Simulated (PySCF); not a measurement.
# [Tl(ox)]+: one run

[Tl(ox)]+ (singlet). PySCF 2.14.0, RKS M06-L, Tl def2-SVP with ECP60, O def2-SVP, C def2-SVP; non-relativistic Hamiltonian with scalar-relativistic core potentials where named; density fitting; no spin-orbit coupling. Purpose: level M06-L.

```python
mol = gto.M(atom='''
Tl    -0.00000     0.00000    -0.66613
O      2.02549    -0.00000     1.23572
O     -2.02549     0.00000     1.23572
C      2.89943    -0.00000     2.01559
C     -2.89943     0.00000     2.01559
O      3.75469    -0.00000     2.78058
O     -3.75469     0.00000     2.78058''',
    basis={'Tl': 'def2-SVP', 'O': 'def2-SVP', 'C': 'def2-SVP'},
    ecp={'Tl': 'def2-SVP'},
    charge=1, spin=0)
mf = dft.RKS(mol, xc='M06L')
mf.grids.atom_grid = (75, 302)
mf = mf.density_fit()  # fitting sets: Tl def2-universal-JKFIT, O def2-universal-JKFIT, C def2-universal-JKFIT
mf.conv_tol = 1e-08; mf.max_cycle = 55
mf.kernel(dm0)  # dm0: converged density of the relaxed state
mf.nuc_grad_method().kernel()
```

Run from Python with OMP_NUM_THREADS=2; the lines above give its settings. Where DIIS fails, smearing, a level shift and second-order steps follow.
It took 7.1 s on 2 threads of Arm Neoverse V1, on a shared host, from an already converged density.

Task: Where do the frontier levels lie, over both spins?

Result: HOMO -13.44 eV, LUMO -6.71 eV. 

Task: What are the Mulliken charges and spins?

Result: 
```
atom  charge (e)  spin (e)
 Tl1       0.880     0.000
  O2      -0.294     0.000
  O3      -0.294     0.000
  C4       0.471     0.000
  C5       0.471     0.000
  O6      -0.116     0.000
  O7      -0.116     0.000
```

Task: What forces act on the atoms (eV/Å)?

Result: 
```
Tl   0.00  0.00  0.02
O   -0.12  0.00 -0.12
O    0.12  0.00 -0.12
C   -0.20  0.00 -0.19
C    0.20  0.00 -0.19
O    0.33  0.00  0.30
O   -0.33  0.00  0.30
```
Forces carry noise of the integration grid, about 0.01 to 0.03 eV/Å.

The geometry was relaxed with PBE0 (Tl def2-SVP with ECP60, O def2-SVP, C def2-SVP).
